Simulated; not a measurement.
A structure relaxed at PBE0-D4/def2-TZVP, charge 0, multiplicity 1:

```csv
atom,x (Å),y (Å),z (Å)
N1,0.5719,2.9076,1.2674
C2,0.5476,2.0696,0.3880
C3,0.5537,1.0771,-0.4627
Si4,-0.7946,-0.1945,-0.4562
Si5,0.0708,-2.3082,0.0623
H6,0.1257,3.8013,1.0828
H7,1.3829,1.0153,-1.1605
H8,-1.8094,0.2104,0.5534
H9,-1.4554,-0.2568,-1.7909
H10,0.6419,-2.3105,1.4357
H11,1.1524,-2.6590,-0.8993
H12,-0.9874,-3.3523,-0.0201
```

Question: Give its formula and SMILES.

Answer: C2H7NSi2, `N=C=C[SiH2][SiH3]`.

Question: Summarise the bond lengths by kind.

Answer: 1 × C–N 1.215 Å; 1 × H–N 1.016 Å; 1 × C–C 1.307 Å; 1 × C–Si 1.853 Å; 1 × C–H 1.085 Å; 1 × Si–Si 2.342 Å; 5 × H–Si 1.487 to 1.491 Å.

Computed with an electronic-structure code.

Wall time of a run on this molecule: PBE0-D4/def2-TZVP vibrational analysis, 99 s. It ran on 4 threads of Intel Xeon 6975P-C. Shared host; development build.
